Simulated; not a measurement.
Ar14+, 4 electrons, occupied as 1s1 2s2 3d1 (not the ground configuration).

All-electron calculation, Dirac Kohn-Sham, BP86, spin-unpolarised, spherical densities, point nucleus; open shells fill j = l - 1/2 first. Program: a radial shooting solver on a logarithmic mesh with Libxc functionals.

Energy parts (eV):
part                      energy
total                  -6713.379
kinetic                 6771.013
electron-nucleus      -13889.997
Hartree                  646.213
exchange-correlation    -240.607

Orbitals (lengths in bohr, moments of r in powers of bohr):
| orbital | occ. | eigenvalue (eV) | <r> |
|---|---|---|---|
| 1s1/2 | 1 | -4043.138 | 0.08352 |
| 2s1/2 | 2 | -876.9559 | 0.3495 |
| 2p1/2 | 0 | -849.2339 | 0.2970 |
| 2p3/2 | 0 | -845.3044 | 0.2987 |
| 3s1/2 | 0 | -356.1084 | 0.8260 |
| 3d3/2 | 1 | -333.7079 | 0.6709 |
| 3d5/2 | 0 | -333.4158 | 0.6718 |

The highest occupied level is 3d3/2 at -333.71 eV. The configuration is held as typed, so some empty levels lie below it. The density falls to 0.001 e/bohr^3 at r = 1.54 bohr.

Run time: the run behind this needed 0.05 s (wall time) on one thread (processor not recorded).
